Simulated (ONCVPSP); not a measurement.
# neptunium (Np): excitation energies, all-electron against ONCV

```json
{"Element": "Np (Z = 93)", "Generator": "ONCVPSP 4.0.1", "Type": "optimised norm-conserving Vanderbilt (ONCV)", "Functional": "PBEsol", "Relativity": "scalar-relativistic", "Frozen core": "[Xe] 4f14 5d10", "Valence charge": "15", "Reference configuration": "5f4 6s2 6p6 6d1 7s2", "Partial waves": "6s+7s: rc 2.50 bohr, ncon 3, nbas 7, qcut 5.3 1/bohr, 2 projectors; 6p: rc 2.30 bohr, ncon 4, nbas 7, qcut 6.1 1/bohr, 2 projectors, debl 2.3 Ha; 6d: rc 3.95 bohr, ncon 3, nbas 7, qcut 4.2 1/bohr, 2 projectors, debl 3.1 Ha; 5f: rc 1.25 bohr, ncon 4, nbas 9, qcut 8.5 1/bohr, 2 projectors, debl 0.9 Ha", "Local potential": "polynomial inside 1.05 bohr (lpopt 3, dvloc0 3 Ha)", "Core correction": "Teter function, fcfact 2.5, rcfact 1.65"}
```

Energies are relative to the spin-unpolarised reference configuration 5f4 6s2 6p6 6d1 7s2; without spin polarisation the order of configurations can differ from experiment. Not all tests gave a result: 1 of 4 tests not solved or not reliable.

```csv
valence configuration,charge,ΔE all-electron (eV),error AE − PS (meV)
5f4 6s2 6p6 6d1 7s1,+1,6.856,-5.2
5f4 6s2 6p6 6d1 7s0,+2,19.093,-19
5f5 6s2 6p6 6d0 7s2,0,-0.978,-83
```

Note: ghosts flagged at negative energy: s at -113.1 eV; GHOST(+) flagged for p at 28.5 eV, d at 120.8 eV. A true bound ghost makes a file unfit for plane-wave use.

Run time: the ONCVPSP run behind this needed 8.6 s (wall time) on one thread (processor not recorded).
